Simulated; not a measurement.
The numbers below are computed, except where a source is named.
Ionisation ladder of europium, from Eu44+ to Eu62+. Each ion is in the ground configuration listed by NIST, and IE = E(next ion) - E(this ion), with E = 0 for the bare nucleus. Code: a radial shooting solver on a logarithmic mesh with Libxc functionals. Model: Dirac Kohn-Sham, PBE, spin-unpolarised, spherical densities, point nucleus; open shells are shared between the two j in proportion to 2j + 1.

species,configuration,"IE, Delta-SCF (eV)",-e(HOMO) (eV),HOMO,<r> HOMO (bohr),"IE, NIST (eV)",kind,error (eV)
Eu44+,[Ar] 3d1,3489.3,3416.6,3d5/2,0.202,3510,theory,-20.7
Eu45+,[Ar],3884.9,3779.0,3p3/2,0.228,3823,theory,+61.9
Eu46+,[Ne] 3s2 3p5,3987.9,3881.0,3p3/2,0.227,3921,theory,+66.9
Eu47+,[Ne] 3s2 3p4,4091.4,3983.5,3p3/2,0.226,4031,theory,+60.4
Eu48+,[Ne] 3s2 3p3,4195.4,4086.5,3p3/2,0.224,4131,theory,+64.4
Eu49+,[Ne] 3s2 3p2,4299.6,4189.8,3p3/2,0.223,4400,theory,-100.4
Eu50+,[Ne] 3s2 3p1,4403.7,4293.2,3p3/2,0.222,4513,theory,-109.3
Eu51+,[Ne] 3s2,4748.2,4698.4,3s1/2,0.224,4729,theory,+19.2
Eu52+,[Ne] 3s1,4848.1,4798.0,3s1/2,0.223,4838,theory,+10.1
Eu53+,[Ne],11128.2,10760.5,2p3/2,0.0839,10880,theory,+248.2
Eu54+,[He] 2s2 2p5,11415.1,11042.6,2p3/2,0.0833,11153,theory,+262.1
Eu55+,[He] 2s2 2p4,11703.8,11326.7,2p3/2,0.0827,11457,theory,+246.8
Eu56+,[He] 2s2 2p3,11994.1,11612.6,2p3/2,0.0821,11739,theory,+255.1
Eu57+,[He] 2s2 2p2,12285.4,11899.7,2p3/2,0.0815,12718,theory,-432.6
Eu58+,[He] 2s2 2p1,12576.9,12187.4,2p3/2,0.0809,13050,theory,-473.1
Eu59+,[He] 2s2,13510.3,13386.9,2s1/2,0.0899,13462,theory,+48.3
Eu60+,[He] 2s1,13750.7,13632.4,2s1/2,0.0895,13738.6,theory,+12.1
Eu61+,[He],56129,55610,1s1/2,0.0222,55865.9,theory,+263.4
Eu62+,1s1,57099,56641,1s1/2,0.0221,57120.6,theory,-21.4

Reference values: NIST Atomic Spectra Database (exp. = measured, semi-emp. = semi-empirical, theory = theoretical value adopted there). The ionisation energy per charge of the ion left behind rises most, in proportion, at Eu61+ ([He]), from 225.42 to 905.31 eV. Spin polarisation and multiplet splitting are left out, so open shells lie too high by an amount that depends on their filling. Sharing an open shell by 2j + 1 raises it above the true ground level by a part of the spin-orbit splitting, which enters the differences from NIST. Nuclear size, the Breit interaction and QED, all absent here, shift the 1s and 2s values of heavy ions.

Beside tabulated values, note that spin-unpolarised runs miss the spin-polarisation part of the exchange energy of open shells.

Time and hardware: 19 timed runs behind this needed 0.02 to 0.08 s of wall time each (median 0.05 s), on one thread (processor not recorded).
